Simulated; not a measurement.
A set of 12 reactions (hydrolysis), with CCSD(T)/CBS values in kJ/mol:

| reaction | ΔE |
| --- | --- |
| `[NH2][Ta](=[O])([OH])[OH]` + H₂O → `[O]=[Ta]([OH])([OH])[OH]` + NH₃ | -16.3 |
| `NC([SiH3])S[SiH3]` + H₂O → `NC(O)S[SiH3]` + SiH₄ | 46.0 |
| `CC(C)=C(C)C` + H₂O → `CC(C)=C(C)O` + CH₄ | 3.6 |
| `SB(Cl)Cl` + H₂O → `OB(Cl)Cl` + H₂S | -57.2 |
| `C[SiH](Cl)[SbH2]` + H₂O → `C[SiH](O)[SbH2]` + HCl | 17.4 |
| `C[Si]1(S)CO1` + H₂O → `O[Si]1(S)CO1` + CH₄ | -99.0 |
| `[NH2][Ga]([F])[F]` + H₂O → `[OH][Ga]([F])[F]` + NH₃ | -4.3 |
| `C[Si](C)(O)[SiH3]` + H₂O → `C[Si](O)(O)[SiH3]` + CH₄ | -105.1 |
| `N#C/C=C/F` + H₂O → `O/C=C\F` + `C#N` | 64.9 |
| `F[Si](F)(F)BCl` + H₂O → `OBCl` + `F[SiH](F)F` | -170.5 |
| `[CH3][Ga]([CH3])[NH2]` + H₂O → `[CH3][Ga]([NH2])[OH]` + CH₄ | -73.8 |
| `CO[CH2][AlH][SiH3]` + H₂O → `CO[CH2][AlH][OH]` + SiH₄ | -135.8 |

Program: an electronic-structure code. Geometries: PBE0-D4/def2-TZVP. ΔE: electronic, gas phase. CCSD(T)/CBS adds triple-zeta CCSD(T) − MP2 to the extrapolated MP2 energy (def2 sets, frozen cores). This one scheme is used for every species. Double bonds are as drawn, so ΔE can hold a change between cis and trans. DFT in def2-TZVPP. B3LYP here is the variant with VWN-RPA as its local correlation; programs differ in this. def2 core potentials past Kr. For Ga, Sb, Ta outer-core shells are correlated without core-valence functions, which leaves a few kJ/mol of doubt a bond. Scalar relativity is left out up to krypton. One conformer a species, not always the lowest.

Give the mean, mean absolute and largest difference (level minus CCSD(T)/CBS, kJ/mol) for: PBE-D4, PBE0-D4, B3LYP-D4, ωB97M-V, B2PLYP, PBE, r2SCAN, B3LYP, SCS-MP2/def2-TZVPP, CCSD(T)/def2-TZVPP, HF/def2-QZVPP, SCS-MP2/def2-QZVPP, MP2/CBS(def2), CCSD/CBS(def2). (Best estimate.)

The calculation gave: 
| level | mean | mean absolute | largest |
| --- | --- | --- | --- |
| PBE-D4 | 1.6 | 6.4 | 17.6 |
| PBE0-D4 | 1.2 | 4.8 | 15.2 |
| B3LYP-D4 | -5.6 | 5.6 | -12.9 |
| ωB97M-V | -5.8 | 5.8 | -10.1 |
| B2PLYP | -8.8 | 8.8 | -13.2 |
| PBE | -1.2 | 6.1 | -18.1 |
| r2SCAN | -6.8 | 7.1 | -18.1 |
| B3LYP | -10.2 | 10.2 | -19.5 |
| SCS-MP2/def2-TZVPP | -6.6 | 6.9 | -15.0 |
| CCSD(T)/def2-TZVPP | -4.1 | 4.1 | -8.2 |
| HF/def2-QZVPP | -17.6 | 17.6 | -27.1 |
| SCS-MP2/def2-QZVPP | -4.5 | 4.9 | -14.0 |
| MP2/CBS(def2) | 1.3 | 4.3 | -9.4 |
| CCSD/CBS(def2) | -1.5 | 1.6 | -4.0 |

The largest T1 diagnostic in the set is 0.020, for `[O]=[Ta]([OH])([OH])[OH]` (customary mark 0.02).

CCSD(T)/CBS is a level of theory with its own doubt, and the functionals carry their triple-zeta basis error, so these figures describe this set and don't rank the functionals.

Wall times of runs on species here (2 to 18 atoms): PBE-D4/def2-TZVPP single point (32 runs), 0.2 to 9.5 s each on 2 to 4 threads, plus one NVIDIA H100 GPU for 5 of the runs; B97M-V/def2-TZVPP single point (24 runs), 0.55 to 14 s each on 2 to 4 threads, plus one NVIDIA H100 GPU for 2 of the runs; MP2/def2-QZVPP single point (23 runs), 5.5 to 38 s each on 2 to 4 threads, plus one NVIDIA H100 GPU for 5 of the runs; PBE0-D4/def2-TZVP vibrational analysis (23 runs), 0.8 s to 3.2 min each on 2 to 4 threads, plus one NVIDIA H100 GPU for one of the runs. They ran on various AMD EPYC, Arm Neoverse and Intel Xeon processors (where recorded). Some hosts and some GPUs were shared, so the times are rough. The program was a development build.
